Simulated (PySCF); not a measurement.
Isomers of C5H7N3, mass 109.064 u with the commonest isotopes. Level of theory: CAM-B3LYP/def2-SVPD in PySCF (dipole) on a GFN2-xTB geometry, gas phase. One conformer each, none proved a minimum here; rigid rotors.

**Question.** Order these by rotational constant A, smallest first.
A. `[CH3:1][CH2:2][c:3]1[cH:4][n:5][n:6][n:7][cH:8]1` with C1–C2–C3–C4 -89°
B. `[CH2:1]=[CH:2][c:3]1[cH:4][n:5][n:6]([CH3:7])[n:8]1` with C1–C2–C3–C4 180°
C. `[CH2:1]=[CH:2][CH2:3][n:4]1[n:5][cH:6][cH:7][n:8]1` with C1–C2–C3–N4 125°, C2–C3–N4–N5 -101°

**Answer.** A (4992 MHz), B (5326 MHz), C (5981 MHz).

**Question.** Order these by dipole moment, largest first.
A. `[CH2:1]=[CH:2][CH2:3][n:4]1[n:5][cH:6][cH:7][n:8]1` with C1–C2–C3–N4 125°, C2–C3–N4–N5 -101°
B. `[CH3:1][CH2:2][c:3]1[cH:4][n:5][n:6][n:7][cH:8]1` with C1–C2–C3–C4 -89°
C. `[CH2:1]=[CH:2][c:3]1[cH:4][n:5][n:6]([CH3:7])[n:8]1` with C1–C2–C3–C4 180°

**Answer.** B (5.94 D), C (0.55 D), A (0.40 D).

**Question.** Order these by rotational constant C, smallest first.
A. `[CH3:1][CH2:2][c:3]1[cH:4][n:5][n:6][n:7][cH:8]1` with C1–C2–C3–C4 -89°
B. `[CH2:1]=[CH:2][c:3]1[cH:4][n:5][n:6]([CH3:7])[n:8]1` with C1–C2–C3–C4 180°
C. `[CH2:1]=[CH:2][CH2:3][n:4]1[n:5][cH:6][cH:7][n:8]1` with C1–C2–C3–N4 125°, C2–C3–N4–N5 -101°

**Answer.** B (1182 MHz), C (1222 MHz), A (1295 MHz).

```tsv
SMILES	point group	Ia (u·Å²)	Ib (u·Å²)	Ic (u·Å²)	κ	μa (D)	μb (D)	μc (D)
CCc1cnnnc1	Cs	101.24	330.08	390.36	-0.87	5.85	0.00	1.03
C=CCn1nccn1	C1	84.49	381.98	413.47	-0.96	0.40	0.01	0.01
C=Cc1cnn(C)n1	near Cs	94.90	335.99	427.72	-0.84	0.38	0.40	0.01
```

Timing: 3 timed runs behind this (TDDFT CAM-B3LYP/def2-SVPD; inputs of 15 atoms) took 36 to 46 s of wall time each, on one thread of Arm Neoverse V2 (where recorded). Some hosts were shared with other jobs, which can slow a run.
